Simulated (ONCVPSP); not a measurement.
Ga (Z = 31): ONCV pseudisation with PBE, scalar-relativistic reference atom.

| Item | Value |
| --- | --- |
| Element | gallium |
| Generator | ONCVPSP 4.0.1 |
| Type | optimised norm-conserving Vanderbilt (ONCV) |
| Functional | PBE |
| Relativity | scalar-relativistic |
| Frozen core | [Ar] 3d10 |
| Valence charge | 3 |
| Reference configuration | 4s2 4p1 |
| Partial waves | 4s: rc 1.90 bohr, ncon 4, nbas 8, qcut 3.7 1/bohr, 2 projectors, debl 2.4 Ha; 4p: rc 2.25 bohr, ncon 5, nbas 8, qcut 4.4 1/bohr, 1 projector; d scattering state at 0.36 Ha: rc 2.40 bohr, ncon 4, nbas 8, qcut 3.8 1/bohr, 3 projectors, debl 0.9 Ha |
| Local potential | polynomial inside 1.50 bohr (lpopt 5, dvloc0 1 Ha) |
| Core correction | Teter function fitted to the true core (icmod 2), fcfact 0.25 |

All-electron outer shells of the reference configuration (PBE, scalar-relativistic, ld1.x):

```csv
shell,level (eV),outermost node (bohr),outermost maximum (bohr)
3p,-98.86,0.24,0.56
3d,-19.15,–,0.53
4s,-8.95,0.81,1.90
4p,-2.58,0.87,2.53
```

Results:

| Item | Value |
| --- | --- |
| Cutoffs needed | 7.0 Ha and 36 Ha (the cutoffs (Ha) at which the residual kinetic energy of the hardest occupied pseudo-wave falls to 1 and 0.1 mHa per electron) The cutoffs count occupied waves only; projector 3 of the d channel, the hardest unoccupied one, needs 67 Ha at the loose tolerance. |
| Ghost test | ghosts flagged at negative energy: d at -8.9 eV; GHOST(+) flagged for s at 131.1 eV, d at 422.3 eV; a true bound ghost makes a file unfit for plane-wave use |
| Largest excitation error | -146 meV (all-electron minus pseudo) for 4s1 4p0, out of 4 test configurations |
| rms error of d²Exc/dni dnj | 6.54 mHa without and 0.92 mHa with the model core |

Generation and tests took about 3.6 s on one core of a shared server CPU.
